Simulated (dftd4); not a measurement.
C$_{4}$H$_{10}$N (SMILES CC(C)(C)[NH]), doublet, at a GFN2-xTB geometry; D4 for b3lyp (dftd4).

The dftd4 input:
```
$ dftd4 mol.xyz --func b3lyp --charge 0 --json dftd4.json --noedisp --grad

# file mol.xyz
15

C      0.19015195     1.21024700    -0.90299999
C      0.03242255     0.04208387     0.08152079
C      0.52550450    -1.26421204    -0.61543363
C     -1.44634897    -0.16396132     0.45490665
N      0.77388566     0.15688990     1.26245358
H     -0.40178292     1.04011783    -1.79922751
H     -0.14568609     2.13415615    -0.43541975
H      1.23304723     1.32920529    -1.19355765
H      0.43150083    -2.09978383     0.07115875
H     -0.08013764    -1.44392391    -1.49952948
H      1.56825145    -1.15958780    -0.90388770
H     -1.52798287    -0.95846955     1.19019740
H     -1.84204757     0.74969235     0.89091934
H     -2.02909234    -0.42089903    -0.42560978
H      1.56635023     0.78631822     1.15981821
```

Problem. Write the output that dftd4 gives for this input, abridged.

Solution. 
```
                    ____  _____ _____     ____  _  _
      -------------|  _ \|  ___|_   _|---|  _ \| || |------------
     |             | | | | |_    | | ___ | | | | || |_           |
     |             | |_| |  _|   | ||___|| |_| |__   _|          |
     |             |____/|_|     |_|     |____/   |_|            |
     |             ===================================           |
     |            E. Caldeweyher, S. Ehlert & S. Grimme          |
     |          Mulliken Center for Theoretical Chemistry        |
     |                    University of Bonn                     |
      -----------------------------------------------------------

Rational (Becke-Johnson) damping: b3lyp-D4-ATM
---------------------
  s6         1.0000
  s8         2.0293
  s9         1.0000
  a1         0.4087
  a2         4.5381
 alp        16.0000
--------------------

Dispersion energy:      -1.6932314442100E-02 Eh

Gradient norm:           1.3291201029003E-03 Eh/a0
--------------------------------------------------
     #    Z           dE/dx      dE/dy      dE/dz
--------------------------------------------------
     1    6 C     8.694E-05  4.523E-04 -3.240E-04
     2    6 C    -1.551E-06  5.687E-06 -7.262E-06
     3    6 C     1.908E-04 -4.595E-04 -2.174E-04
     4    6 C    -5.294E-04 -6.813E-05  1.710E-04
     5    7 N     2.748E-04 -1.624E-05  6.204E-04
     6    1 H    -6.883E-06  1.394E-04 -1.539E-04
     7    1 H     1.308E-05  1.768E-04 -6.519E-05
     8    1 H     7.187E-05  1.428E-04 -9.872E-05
     9    1 H     6.244E-05 -1.560E-04 -1.377E-05
    10    1 H     3.163E-05 -1.625E-04 -1.184E-04
    11    1 H     1.104E-04 -1.322E-04 -5.948E-05
    12    1 H    -1.312E-04 -3.877E-05  9.612E-05
    13    1 H    -1.612E-04  2.419E-05  8.683E-05
    14    1 H    -2.033E-04 -3.449E-05  1.216E-05
    15    1 H     1.915E-04  1.267E-04  7.155E-05
--------------------------------------------------

Virial:
--------------------------------------------------
      component           x          y          z
--------------------------------------------------
          x       4.898E-03  8.777E-05 -5.723E-04
          y       8.777E-05  5.167E-03 -3.512E-04
          z      -5.723E-04 -3.512E-04  4.176E-03
--------------------------------------------------

[Info] Dispersion results written to 'dftd4.txt'
[Info] JSON dump of results written to 'dftd4.json'
```
